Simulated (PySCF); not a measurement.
Identify the unknown among the candidates.

All candidates are C7H8.

- Dipole: 0.49 D [wB97X-D/def2-SVPD]
- Rotational structure: rotational constants A, B, C: 3.554, 2.303, 1.599 GHz [GFN2-xTB]
- UV, first state: lowest singlet excitation: 5.87 eV (211 nm, f = 0.505) [TDDFT wB97X-D/def2-SVPD]
- Polarisability: 83.5 au [wB97X-D/def2-SVPD]
- Triplet: lowest triplet excitation (Tamm–Dancoff): 3.39 eV [TDA wB97X-D/def2-SVPD]

Electronic properties: PySCF, gas phase, density fitting. Levels stand in brackets. Isolated species at its GFN2-xTB geometry (one conformer only).

Task: Which candidate is it?
A. `C#CC(C)=C=CC`
B. `C#CC(=C)CC=C`
C. `C#CCC(=C)C=C`
D. `C=C1C=CC=C1C`

Result: C. It is `C#CCC(=C)C=C`. Numbering: `[CH:1]#[C:2][CH2:3][C:4](=[CH2:5])[CH:6]=[CH2:7]`. Its formula, C7H8, gives 4 degrees of unsaturation: 0 rings and 4 π bonds in the structure found. The optimised geometry has point group C1 and is an asymmetric top.

The others, at the same levels:
- `C#CC(=C)CC=C` fails: its computed lowest singlet excitation is 5.66 eV (219 nm, f = 0.006) (against 5.87 eV), lowest triplet excitation (Tamm–Dancoff) is 3.63 eV (against 3.39 eV) and rotational constant A is 4.277 GHz (against 3.554 GHz).
- `C=C1C=CC=C1C` fails: its computed lowest singlet excitation is 3.33 eV (372 nm, f = 0.017) (against 5.87 eV), lowest triplet excitation (Tamm–Dancoff) is 2.25 eV (against 3.39 eV) and rotational constant A is 3.924 GHz (against 3.554 GHz).
- `C#CC(C)=C=CC` fails: its computed lowest singlet excitation is 5.50 eV (226 nm, f = 0.000) (against 5.87 eV), lowest triplet excitation (Tamm–Dancoff) is 3.82 eV (against 3.39 eV) and static isotropic polarisability is 89.6 au (against 83.5 au).

Each candidate is one conformer, not necessarily the lowest. The conformers computed, where there is a choice (atom-mapped SMILES and torsion angles):
- `[CH:1]#[C:2][CH2:3][C:4](=[CH2:5])[CH:6]=[CH2:7]`: C2–C3–C4–C5 111°, C3–C4–C6–C7 3°
- `[CH:1]#[C:2][C:3](=[CH2:4])[CH2:5][CH:6]=[CH2:7]`: C2–C3–C5–C6 68°, C3–C5–C6–C7 120°

Cost: 4 timed runs behind this (TDDFT wB97X-D/def2-SVPD; inputs of 15 atoms) took 33 to 65 s of wall time each, on one thread of Arm Neoverse V1 (where recorded). Some hosts were shared with other jobs, which can slow a run.
